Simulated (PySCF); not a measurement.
Cost against result

Saddle point of CH₄F₂Si, singlet (CH₃FSi ([CH3][Si][F]) + HF → SiF₂ + CH₄; bonds formed: Si1–F4, C2–H3; bonds broken: Si1–C2, H3–F4), PBE0-D4/def2-TZVP structure:

Si1  (-0.734, 1.232, -0.055)
C2  (0.776, -0.163, 0.073)
H3  (-0.571, -0.509, 0.586)
F4  (-1.598, -0.297, 0.878)
F5  (-1.297, 0.754, -1.496)
H6  (1.205, 0.111, -0.896)
H7  (0.760, -1.267, 0.041)
H8  (1.459, 0.139, 0.868)
(Å)

Barriers are electronic and count from the start structure reached by relaxing down the imaginary mode.

Computed with PySCF 2.14 with density fitting (its default auxiliary sets; JK sets also for MP2 and CCSD(T)) (basis: as named in each row); correlated methods freeze the cores. B3LYP uses VWN-RPA correlation. Extrapolation: Hartree–Fock as exp(−7.88 √X), correlation as X^−2.97.

Times are rough, for one single point on 4 threads of a shared host (Intel Xeon Platinum 8375C).

The estimate by CCSD(T) at an estimated basis limit (MP2 extrapolated from triple and quadruple zeta, plus CCSD(T) − MP2 in triple zeta) is 13.81 kcal/mol.

```tsv
method	basis	time (s)	barrier (kcal/mol)	method less estimate
HF	STO-3G	under 1	31.30	17.50
MP2	def2-QZVPP	4	11.91	-1.90
B3LYP-D4	6-31G	4	16.99	3.18
PBE0-D4	def2-SVP	5	9.23	-4.58
PBE-D4	def2-SVP	6	5.09	-8.72
CCSD(T)	def2-SVP	11	16.69	2.88
SPW92	def2-TZVPP	11	0.80	-13.01
PBE0-D4	def2-TZVPP	13	9.62	-4.18
B3LYP-D4	def2-TZVPP	13	12.17	-1.64
BHLYP-D4	def2-TZVPP	13	16.02	2.21
PBE-D4	def2-TZVPP	15	6.48	-7.33
r2SCAN-D4	def2-TZVPP	27	8.21	-5.60
wB97M-V	def2-TZVPP	220	11.72	-2.09
CCSD(T)	def2-TZVPP	270	14.19	0.38
```

All methods are single points on the PBE0-D4 structures.

No T1 diagnostic of these runs exceeds 0.014. The restricted Hartree–Fock reference is unstable towards an unrestricted one at one or more of these structures.

Labels in which every atom is bracketed show which atoms are joined, not bond orders.
